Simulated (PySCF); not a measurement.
C7H18P2.
Structure used (PBE0-D3(BJ)/def2-SVP), in Å, numbered top down from 1:
```
atom  x, y, z in Å
C1    -3.214   -0.797   -0.533
C2    -1.870   -0.078   -0.488
C3    -1.940    1.158    0.403
P4    -0.538   -1.245    0.122
C5    -0.515   -2.480   -1.253
C6     0.980   -0.279   -0.350
P7     2.537   -1.228    0.022
C8     3.781    0.053   -0.460
C9     2.575   -1.033    1.858
H10   -4.010   -0.108   -0.858
H11   -3.209   -1.648   -1.230
H12   -3.491   -1.178    0.464
H13   -1.595    0.232   -1.514
H14   -1.000    1.730    0.397
H15   -2.155    0.877    1.447
H16   -2.741    1.835    0.066
H17    0.426   -3.048   -1.191
H18   -0.575   -2.002   -2.246
H19   -1.347   -3.191   -1.144
H20    0.984    0.676    0.204
H21    0.967   -0.045   -1.430
H22    3.778    0.174   -1.553
H23    3.581    1.031    0.008
H24    4.787   -0.285   -0.164
H25    3.508   -1.465    2.252
H26    1.732   -1.589    2.293
H27    2.507    0.022    2.172
```

Level: PBE0/pcSseg-1 in PySCF, non-relativistic, on one gas-phase PBE0-D3(BJ)/def2-SVP geometry that isn't relaxed in the solvent. The solvent is an IEF-PCM continuum (Bondi radii, 1.10 Å for H, scaled by 1.2). The model holds no explicit solvent molecules, cavitation or dispersion.

Gas phase at PBE0/pcSseg-1: HOMO -6.34 eV, LUMO 1.00 eV, dipole 1.67 D.

Q: What does the continuum do to the energy, the frontier levels and the dipole at PBE0/pcSseg-1 in acetonitrile and water?

A: 
```
     solvent      ε  E(solvent) − E(gas) (kcal/mol)  polarisation term (kcal/mol)  distortion of the solute (kcal/mol)  HOMO (eV)  LUMO (eV)  dipole (D)
acetonitrile  35.69                           -4.48                         -5.39                                 0.91      -6.45       0.97        2.66
       water  78.36                           -4.62                         -5.60                                 0.98      -6.45       0.97        2.70
```

Polarisation term: ½ Σ q·V over the induced surface charges. Distortion: the rise of the solute's own energy as its density leaves the gas-phase optimum. From acetonitrile to water the lowering changes by a factor 1.03, Onsager's factor (ε − 1)/(2ε + 1) by 1.02 and ε itself by 2.2.

Q: Which radius a makes the point-dipole formula ΔE = −[(ε − 1)/(2ε + 1)]·μ²/a³ give the value in water, with the gas-phase dipole?

A: μ = 0.658 au and |ΔE| = 0.00736 Eh give a = 1.62 Å; the farthest nucleus lies 4.65 Å from the centroid of the nuclei, so such a sphere wouldn't even hold the nuclei. The formula assumes a rigid point dipole at the centre of a sphere.

Q: Give the dipole vector in the frame of the coordinates (D, pointing from negative to positive charge), gas and water.

A: Gas (-0.11, 1.53, -0.67), solvent (-0.11, 2.44, -1.15). Its length changes by +62 % and its direction by 2°.

Q: Which Hirshfeld charges (PBE0/pcSseg-1) respond most in acetonitrile (means over atoms taken as equivalent)?

A: 
```json
{"atoms": "P4", "environment": "phosphine phosphorus", "gas (e)": "+0.149", "solvent (e)": "+0.123", "change": "-0.026"}
{"atoms": "P7", "environment": "phosphine phosphorus", "gas (e)": "+0.149", "solvent (e)": "+0.125", "change": "-0.024"}
{"atoms": "H20/H21", "environment": "methylene hydrogen", "gas (e)": "+0.034", "solvent (e)": "+0.042", "change": "+0.008"}
{"atoms": "H13", "environment": "methine hydrogen", "gas (e)": "+0.029", "solvent (e)": "+0.036", "change": "+0.007"}
{"atoms": "C6", "environment": "sp3 carbon bound to phosphorus", "gas (e)": "-0.163", "solvent (e)": "-0.160", "change": "+0.003"}
{"atoms": "H22 (×6)", "environment": "methyl hydrogen", "gas (e)": "+0.039", "solvent (e)": "+0.042", "change": "+0.003"}
```

On Arm Neoverse V1, one thread, on a shared host, this took 71 s of wall time and 1.4 GiB of memory at its peak. This is the whole shielding run at PBE0/pcSseg-1 in water, SCF included.
